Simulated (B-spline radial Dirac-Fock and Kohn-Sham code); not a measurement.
# Two-hole binding energies of Bk

System: neutral berkelium, configuration [Rn] 5f9 6d2 (an excited configuration).

Input of the calculation (task.json; shells as n, l, electrons):

```json
{"items": [{
  "Z": 97,
  "q": 0,
  "cfg": [[1, 0, 2], [2, 0, 2], [2, 1, 6], [3, 0, 2], [3, 1, 6], [3, 2, 10], [4, 0, 2], [4, 1, 6], [4, 2, 10], [4, 3, 14], [5, 0, 2], [5, 1, 6], [5, 2, 10], [5, 3, 9], [6, 0, 2], [6, 1, 6], [6, 2, 2]],
  "A": 247,
  "rrms": 5.8153,
  "do": ["binding", "quiet", "double"]
}]}
```

Launch: `python xray_run.py task.json out`

Model: Dirac-Fock energy differences between relaxed states, corrected for Breit and QED terms. Program: an atomic code on a B-spline grid. U is the two-hole binding energy less the two single-hole energies, the effective repulsion of the holes after relaxation. Each two-hole energy is an average over J within one jj subconfiguration.

```
          holes  E(a) (eV)  E(b) (eV)  E(ab) (eV)  U (eV)
   1s⁻¹ 3p3/2⁻¹   131551.7     4987.1    136691.5   152.7
   1s⁻¹ 3d5/2⁻¹   131551.7     4131.6    135819.9   136.6
           2s⁻²    25268.5    25268.5     50883.9   346.8
        2p1/2⁻²    24372.6    24372.6     49214.2   468.9
   2s⁻¹ 3p1/2⁻¹    25268.5     6149.6     31565.7   147.6
   2s⁻¹ 3p3/2⁻¹    25268.5     4987.1     30379.9   124.3
2p1/2⁻¹ 3d5/2⁻¹    24372.6     4131.6           ?       ?
3p1/2⁻¹ 3p3/2⁻¹     6149.6     4987.1     11226.1    89.4
        3d3/2⁻²     4357.3     4357.3      8819.1   104.6
        4d5/2⁻²      905.0      905.0      1843.3    33.2
4f5/2⁻¹ 4f7/2⁻¹      514.8      499.9      1051.2    36.5
        5p1/2⁻²      330.1      330.1       679.3    19.2
5p1/2⁻¹ 5p3/2⁻¹      330.1      252.5       599.0    16.4
5d3/2⁻¹ 5d5/2⁻¹      137.3      125.6       278.3    15.3
```

Task: Give the missing two-hole energy and U.

Result: E(ab) = 28641.8 eV and U = 137.6 eV.
